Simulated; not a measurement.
The carbon ion C2+, 4 electrons, occupied as [He] 3d2 (not the ground configuration). Calculated with a radial shooting solver on a logarithmic mesh with Libxc functionals: non-relativistic Kohn-Sham, RPBE, spin-unpolarised, spherical densities, point nucleus.

Radial electron density D(r) = 4 pi r^2 rho(r):

```
   r/bohr * D(r) (the largest magnitude, 6.04, reaches the edge; | marks zero)
  0.02565 |      *
  0.02869 |       *
  0.03209 |         *
   0.0359 |           *
  0.04015 |             *
  0.04491 |                *
  0.05023 |                   *
  0.05618 |                      *
  0.06284 |                         *
  0.07029 |                             *
  0.07862 |                                 *
  0.08794 |                                     *
  0.09836 |                                         *
     0.11 |                                             *
   0.1231 |                                                 *
   0.1376 |                                                   *
    0.154 |                                                     *
   0.1722 |                                                      *
   0.1926 |                                                     *
   0.2154 |                                                   *
    0.241 |                                                *
   0.2695 |                                           *
   0.3039 |                                     *
   0.3399 |                               *
   0.3802 |                         *
   0.4252 |                  *
   0.4756 |             *
    0.532 |         *
    0.595 |     *
   0.6656 |   *
   0.7444 | *
   0.8327 | *
   0.9314 |*
    1.042 | *
    1.165 | *
    1.303 |  *
    1.458 |   *
     1.63 |    *
    1.824 |     *
     2.04 |     *
    2.282 |      *
    2.552 |      *
    2.854 |      *
    3.193 |     *
    3.571 |   *
    3.994 |  *
    4.468 | *
    4.997 |*
    5.589 |*
    6.252 *
    6.993 *
    7.822 *
    8.748 *
    9.785 *
```

D(r) has 2 maxima, at r = 0.174, 2.45 bohr, and minima at 0.931 bohr, inside which lie 2.02 electrons.

Time and hardware: the run behind this needed 0.03 s of wall time on one thread (processor not recorded).
